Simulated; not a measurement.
Gas-phase electronic energies from the program, PBE0-D4/def2-TZVP geometries. CCSD(T)/CBS adds triple-zeta CCSD(T) − MP2 to the extrapolated MP2 energy (def2 sets, frozen cores). This one scheme is used for every species. Functionals use def2-TZVPP. Triplets are unrestricted, without spin–orbit coupling.

`C[N]1B[SiH2][AlH]1` → `B1[NH][AlH][SiH2]1` + `[CH2]` (triplet)  (formal loss of a carbene)

```
             species  LC-ωPBE energy (Eh)
`C[N]1B[SiH2][AlH]1`           -653.66615
`B1[NH][AlH][SiH2]1`           -614.37414
   `[CH2]` (triplet)            -39.14261
```

Problem. Work out ΔE.

Solution. ΔE = (-614.37414) + (-39.14261) − (-653.66615) = 0.14940 Eh = +392.2 kJ/mol. CCSD(T)/CBS gives +404.6 kJ/mol.

Largest T1 diagnostic among the species: 0.015.

Leaving LDA and LC-ωPBE aside and taking each functional with its dispersion term where it has one, the values, not all of them listed here, spread over 37.8 kJ/mol, from r2SCAN0-D4 to ωB97X-V. LDA lies +74.1 kJ/mol from PBE without D4. In def2-TZVPP, CCSD(T) changes the Hartree–Fock value by +139.7 kJ/mol (the triples alone add +12.4 kJ/mol) and MP2 changes it by +152.2 kJ/mol. From r2SCAN to r2SCAN0 (25 % exact exchange), in def2-TZVPP and without D4, ΔE moves by −5.6 kJ/mol.

Wall times of runs on species here (3 to 12 atoms): LC-wPBE/def2-TZVPP single point (3 runs), 0.55 to 3.2 s each; PBE0-D4/def2-TZVP vibrational analysis (3 runs), 1.9 s to 3 min each. They ran on 2 to 4 threads of various AMD EPYC, Arm Neoverse and Intel Xeon processors. The hosts were shared with other jobs. The program was a development build.
